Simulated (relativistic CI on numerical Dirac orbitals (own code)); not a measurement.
Radial parameters of Db XXXI

Calculated at this level of theory: Dirac-Coulomb-Breit CI, KLI orbitals optimised for each configuration, QED by a radiative potential, unscaled Slater integrals (own radial code, finite nucleus).

Slater integrals F^k, G^k are unscaled and averaged over j, outside the closed core [Kr] 4d10 4f14; ζ comes from projecting the Hamiltonian with its Breit term on Σ l·s of the shell.

- 5s2.5p6.5d7: F^2(5d,5d) = 172690, F^4(5d,5d) = 119570, ζ(5d) = 80666 cm⁻¹; <r>(5d) = 0.6022, <r^2>(5d) = 0.4077 (bohr units).
- 5s2.5p6.5d6.5f: F^2(5d,5d) = 172740, F^4(5d,5d) = 119600, ζ(5d) = 80883, F^2(5d,5f) = 163510, F^4(5d,5f) = 111940, G^1(5d,5f) = 202210, G^3(5d,5f) = 130260, G^5(5d,5f) = 95416, ζ(5f) = 13787 cm⁻¹; <r>(5d) = 0.6019, <r^2>(5d) = 0.4074, <r>(5f) = 0.6472, <r^2>(5f) = 0.4748 (bohr units).
- 5s2.5p5.5d8: ζ(5p) = 820500, F^2(5d,5d) = 172770, F^4(5d,5d) = 119620, F^2(5p,5d) = 178230, G^1(5p,5d) = 219300, G^3(5p,5d) = 140340, ζ(5d) = 80994 cm⁻¹; <r>(5p) = 0.5492, <r^2>(5p) = 0.3383, <r>(5d) = 0.6018, <r^2>(5d) = 0.4073 (bohr units).

**Question.** Give the Racah parameters of the d shell in 5s2.5p6.5d7.

**Answer.** B = F²/49 − 5F⁴/441 = 2169 cm⁻¹ and C = 35F⁴/441 = 9490 cm⁻¹.

Averages of the first 10 configurations, taken without configuration mixing, which lowers the lowest level and can move excited configurations by several eV; other configurations of the list can lie among them:

| Configuration | Parity | States | Average energy above the lowest level (eV) |
| --- | --- | --- | --- |
| 5s2.5p6.5d7 | even | 120 | 33.8 |
| 5s2.5p6.5d6.5f | odd | 2940 | 224.0 |
| 5s2.5p5.5d8 | odd | 270 | 251.4 |
| 5s2.5p4.5d9 | even | 150 | 471.6 |
| 5s2.5p6.5d6.6s | even | 420 | 242.9 |
| 5s2.5p6.5d6.5g | even | 3780 | 402.3 |
| 5s.5p6.5d8 | even | 90 | 453.5 |
| 5s2.5p6.5d6.6p | odd | 1260 | 327.6 |
| 5s2.5p6.5d5.5f.6s | odd | 7056 | 434.5 |
| 5s2.5p6.5d5.6s2 | even | 252 | 456.0 |

Cost: the run behind this took 2.3 s of wall time on one thread (processor not recorded).
